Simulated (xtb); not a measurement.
xtb input:

```bash
xtb mol.xyz --gfn 2 --sp --chrg -1 --uhf 0
```
mol.xyz:
```
9

C     -0.09534627     1.33111814     0.01210732
C     -1.15115099     0.32887739    -0.51642207
S     -0.00769884    -1.07353584     0.23359474
C      1.08230038     0.36502231    -0.12213402
H     -0.18230125     1.60497330     1.08577572
H     -0.00473891     2.26771602    -0.56254106
H     -2.06591090     0.35397813     0.10241114
H      1.42919648     0.31009034    -1.15886004
H      1.93211740     0.48970859     0.55439091
```

Q: Which total energy does the run end on?

A: -12.32007 Eh (GFN2-xTB).
